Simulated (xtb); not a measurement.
xtb was given this input:
```
$ xtb mol.xyz --gfn 2 --opt vtight --json

# file mol.xyz
3

Ge    -0.00933108    -0.06847133     0.81616110
F      0.60847905     1.12820080    -0.43351128
F     -0.66478329    -1.13385022    -0.42864098
```

### Question
Give the total energy at the end of the optimisation at the level GFN2-xTB in xtb 6.7.1.

### Answer
-11.5397 Eh

### Question
Give the dipole moment at the level GFN2-xTB.

### Answer
4.09 D

### Question
Predict the HOMO-LUMO gap from GFN2-xTB.

### Answer
4.97 eV
